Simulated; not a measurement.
The potassium ion K4+, 15 electrons, occupied as [Ne] 3s2 3p3.

All-electron calculation, non-relativistic Kohn-Sham, BLYP, spin-polarised, spherical densities, point nucleus; open shells are filled with parallel spins first. Program: a radial shooting solver on a logarithmic mesh with Libxc functionals.

Energy parts (hartree):
| part | energy |
|---|---|
| total | -594.70073 |
| kinetic | 594.19270 |
| electron-nucleus | -1377.79918 |
| Hartree | 220.67615 |
| exchange-correlation | -31.77040 |

Orbitals (lengths in bohr, moments of r in powers of bohr; <r^-3> diverges for s and p1/2):
| orbital | occ. | eigenvalue (hartree) | <r^-3> | <r^2> | <r> |
|---|---|---|---|---|---|
| 1s up | 1 | -131.2984 | - | 0.008931 | 0.08155 |
| 1s down | 1 | -131.2640 | - | 0.008928 | 0.08153 |
| 2s up | 1 | -15.20676 | - | 0.1797 | 0.3894 |
| 2s down | 1 | -15.17711 | - | 0.1793 | 0.3891 |
| 2p up | 3 | -12.64036 | 153.4 | 0.1519 | 0.3501 |
| 2p down | 3 | -12.59773 | 153.1 | 0.1516 | 0.3500 |
| 3s up | 1 | -3.33514 | - | 1.563 | 1.170 |
| 3s down | 1 | -3.15817 | - | 1.599 | 1.181 |
| 3p up | 3 | -2.68436 | 19.36 | 1.765 | 1.235 |
| 3p down | 0 | -2.51571 | 18.99 | 1.834 | 1.256 |
| 3d up | 0 | -1.71263 | 1.600 | 2.234 | 1.371 |
| 3d down | 0 | -1.57156 | 1.544 | 2.443 | 1.426 |
| 4s up | 0 | -1.22169 | - | 8.080 | 2.683 |
| 4p up | 0 | -1.03085 | 4.591 | 9.665 | 2.926 |

The highest occupied level is 3p up at -73.045 eV. Virial ratio -V/T = 2.00085. The electron density at the nucleus is 4556 e/bohr^3. Summed over all electrons, <r^2> = 9.746 bohr^2, which gives a Langevin (diamagnetic) susceptibility term of -7.72 x 10^-6 cm^3/mol. For comparison, the ionisation energy in NIST's Atomic Spectra Database is 82.7 eV (semi-empirical). In exact Kohn-Sham theory the highest level is minus the ionisation energy, but local and semilocal functionals leave it too shallow, through self-interaction and a potential that decays too fast; potentials with the right tail come closer. The density falls to 0.001 e/bohr^3 at r = 2.72 bohr.

Time and hardware: the calculation behind this took 0.13 s of wall time on one thread (processor not recorded).
